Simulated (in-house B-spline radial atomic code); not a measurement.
Atomic self-consistent-field run: Es III (Es2+). Computed with a B-spline radial code for spherical atoms: scalar-relativistic (X2C) TPSS, spin-polarised, spherical fractional occupations, Fermi nucleus of rms radius 5.85048 fm.

Command:
```bash
python run_scf.py task.json out
```
Settings (nuclear radius in fm, mass in u):
```
Z                99
configuration    [Rn] 5f11
hamiltonian      x2c
method           tpss,tpss
spin_polarised   True
nucleus          fermi
rms_radius       5.85048
atomic_mass      252.08298
speed_of_light   137.035999084
```

Output (hartree, bohr):
```
 radial grid: 80 intervals, B-splines of order 8, outer radius 60 bohr

 iter        energy (Eh)    residual
    1      -33839.332086    1.44e-01
    2      -33839.337762    2.54e-03
    3      -33839.337824    8.11e-04
    4      -33839.337835    4.12e-04
    5      -33839.337826    5.34e-04
    6      -33839.337838    1.18e-04
    7      -33839.337839    2.15e-05
    8      -33839.337839    2.75e-06
    9      -33839.337839    1.30e-06
   10      -33839.337839    1.97e-07

 total energy                    -33839.33784
 kinetic                           43315.3951
 electron-nucleus                 -89091.9172
 Hartree                           12494.9877
 exchange-correlation               -557.8034

 orbital      occ     eigenvalue          <r>       <r^2>       <1/r>       r_max
 1s up      1.000     -5085.1002    0.0112075 0.000184504     166.893    0.005948
 1s down    1.000     -5085.1002    0.0112075 0.000184504     166.893    0.005948
 2s up      1.000      -978.3280    0.0500222  0.00304337     40.4583     0.04271
 2s down    1.000      -978.3279    0.0500222  0.00304337     40.4584     0.04271
 2p up      3.000      -798.5453    0.0477427  0.00281702     27.4237     0.03654
 2p down    3.000      -798.5451    0.0477427  0.00281701     27.4237     0.03654
 3s up      1.000      -253.1806     0.131405   0.0199386     14.0532      0.1224
 3s down    1.000      -253.1673     0.131401   0.0199375     14.0539      0.1224
 3p up      3.000      -203.8619     0.136715   0.0218226     10.6685      0.1261
 3p down    3.000      -203.8471      0.13671   0.0218213      10.669      0.1261
 3d up      5.000      -162.1937     0.126127   0.0185945     9.49475       0.104
 3d down    5.000      -162.1816     0.126122   0.0185929     9.49515       0.104
 4s up      1.000       -67.6002     0.283907   0.0911619     5.87449      0.2719
 4s down    1.000       -67.5917     0.283929   0.0911741      5.8735      0.2719
 4p up      3.000       -51.4227     0.307334    0.107425     4.71581      0.2924
 4p down    3.000       -51.4165     0.307346    0.107429     4.71529      0.2924
 4d up      5.000       -35.7312     0.319735     0.11762     4.16122      0.2965
 4d down    5.000       -35.7237     0.319728    0.117607     4.16097      0.2965
 5s up      1.000       -15.8412     0.579919    0.376115     2.60198      0.5553
 5s down    1.000       -15.8015     0.579324     0.37536     2.60599      0.5549
 5p up      3.000       -10.6628     0.653077    0.478844     2.12615      0.6173
 5p down    3.000       -10.6090     0.652224    0.477658     2.13006      0.6167
 4f up      7.000       -20.3209     0.310417    0.111999     3.80206      0.2539
 4f down    7.000       -20.3067     0.310392    0.111965     3.80199      0.2539
 5d up      5.000        -5.3791     0.759769    0.655779      1.7577      0.6921
 5d down    5.000        -5.3113     0.758874    0.654531     1.76108       0.691
 6s up      1.000        -2.6781      1.28095     1.83502     1.06648       1.168
 6s down    1.000        -2.6171      1.28767     1.85503     1.05947       1.171
 6p up      3.000        -1.4700      1.60383     2.89755    0.808774        1.41
 6p down    3.000        -1.4277      1.61877     2.95357    0.799874       1.417
 5f up      7.000        -0.7181      1.13653     1.59423     1.18224      0.8475
 5f down    4.000        -0.6510      1.15781     1.67157     1.16926      0.8475
```

Time taken, with all properties: 0.68 s on 1 thread of Arm Neoverse V2, with other jobs on the host.

One-electron X2C: radii and densities carry no picture-change correction, so inner-shell <1/r> comes out high (for 1s by about 2 % at Z = 33, 5 % at 54, 10 % at 75, 30 % at 118) and <r> low.
